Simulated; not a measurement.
A CCSD(T) single point on C2H6FGeN (`C=C[NH][GeH2][F]`).

```yaml
crystal:
  periodic: [false, false, false]
  atoms:
    - {symbol: C, position_ang: [-0.395638, 1.968499, 0.870682]}
    - {symbol: C, position_ang: [-0.513896, 0.790654, 0.261724]}
    - {symbol: N, position_ang: [0.390719, -0.254216, 0.312856]}
    - {symbol: Ge, position_ang: [0.330356, -1.730515, -0.738408]}
    - {symbol: F, position_ang: [1.069775, -1.397084, -2.283387]}
    - {symbol: H, position_ang: [-1.178545, 2.707457, 0.779124]}
    - {symbol: H, position_ang: [0.472520, 2.222377, 1.469168]}
    - {symbol: H, position_ang: [-1.399610, 0.577799, -0.332207]}
    - {symbol: H, position_ang: [1.234152, -0.060966, 0.831464]}
    - {symbol: H, position_ang: [-1.132118, -2.054463, -1.045192]}
    - {symbol: H, position_ang: [1.187686, -2.826441, -0.105224]}
basis:
  gaussian: {orbitals: def2-TZVPP}
correlation: {method: ccsd_t}
```

```sh
$ dft run in.yaml --threads 4 --pin off --events-out ev --progress --plain --max-ram 10444MiB
```

Output of the program, abridged:

```
Functional definition: HF
1558 factors; integrals over basis functions are off by at most 9.1e-4 eV
mean field evaluation 1: about -62815.8233 eV, gradient 4.5e1 eV
mean field evaluation 2: about -62816.0546 eV, gradient 4.5e1 eV
mean field evaluation 4: about -62820.4725 eV, gradient 4.6e0 eV
mean field evaluation 8: about -62820.5401 eV, gradient 3.1e-1 eV
mean field evaluation 16: about -62820.5405 eV, gradient 2.0e-6 eV
mean field -62820.54049678 eV, -2308.6122819651 hartree, gradient 2.0e-6 eV, S^2 0.000000; 0 other end points of the search recorded, 0 dependent functions left out
13 core orbitals not correlated: weight in the atoms' cores, before any rotation towards them, 1.000 or more for the frozen orbitals, at most 0.000 for the correlated occupied ones
reference -62820.54049678 eV, -2308.6122819651 hartree; 20, 20 occupied and 223, 223 virtual orbitals, 1558 factors
second order -28.30961148 eV of doubles, -0.00000000 eV of singles
cycle   1  -28.14052502 eV  change    1.7e-1 eV  update   1.2e-1
cycle   2  -28.87820655 eV  change   -7.4e-1 eV  update   3.6e-2
cycle   3  -29.03506221 eV  change   -1.6e-1 eV  update   1.8e-2
cycle   4  -29.01949187 eV  change    1.6e-2 eV  update   4.7e-3
cycle   5  -29.01694449 eV  change    2.5e-3 eV  update   2.0e-3
cycle   6  -29.01817889 eV  change   -1.2e-3 eV  update   6.3e-4
cycle   7  -29.01794248 eV  change    2.4e-4 eV  update   2.3e-4
cycle   8  -29.01781891 eV  change    1.2e-4 eV  update   9.4e-5
cycle   9  -29.01784636 eV  change   -2.7e-5 eV  update   4.1e-5
perturbative correction -1.11996608 eV, -0.0411579941 hartree
Total energy: -62850.67830922 eV, -2309.7198261438 hartree
```

Run time 5.2 min (4 threads of an Arm Neoverse V1 on a shared host); peak host memory 6.2 GiB.

MP2 recovers 93.9 % of the CCSD(T) correlation energy and the triples give 3.7 %; T1 = 0.0123.
